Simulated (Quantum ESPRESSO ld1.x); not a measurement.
The thallium ion Tl3+, 78 electrons, occupied as [Xe] 4f14 5d10 (the NIST ground configuration). All-electron calculation, scalar-relativistic Kohn-Sham, LDA (Slater exchange, Perdew-Zunger correlation), spin-polarised, spherical densities, point nucleus. Program: ld1.x of Quantum ESPRESSO 7.5.

Normalised radial functions P(r) = r R(r), r in bohr:

r              4f       5p
0.0007156  0.0000   0.0016
0.00112    0.0000   0.0033
0.001739   0.0000   0.0068
0.002722   0.0000   0.0142
0.004226   0.0000   0.0287
0.006562   0.0000   0.0568
0.01027    0.0002   0.1084
0.01595    0.0009   0.1881
0.02496    0.0043   0.2815
0.03876    0.0186   0.3076
0.06018    0.0724   0.1285
0.09419    0.2428  -0.2740
0.1462     0.6281  -0.4098
0.2271     1.1870   0.2051
0.3554     1.5063   0.6233
0.5519     1.1918  -0.3129
0.8638     0.5445  -1.1720
1.341      0.1302  -0.7578
2.082      0.0132  -0.1757
3.259      0.0003  -0.0111
5.061      0.0000  -0.0001

4f: eigenvalue -143.99 eV, 0 radial nodes, <r> = 0.468 bohr, 90 % of the charge inside 0.745 bohr. 5p: eigenvalue -105.76 eV, 3 radial nodes at r = 0.0705, 0.203, 0.495 bohr, <r> = 1.01 bohr, 90 % of the charge inside 1.45 bohr.

Run time: the calculation behind this took 1.2 s of wall time on one thread of Intel Xeon at 2.6 GHz. The host was shared, so the time is rough.
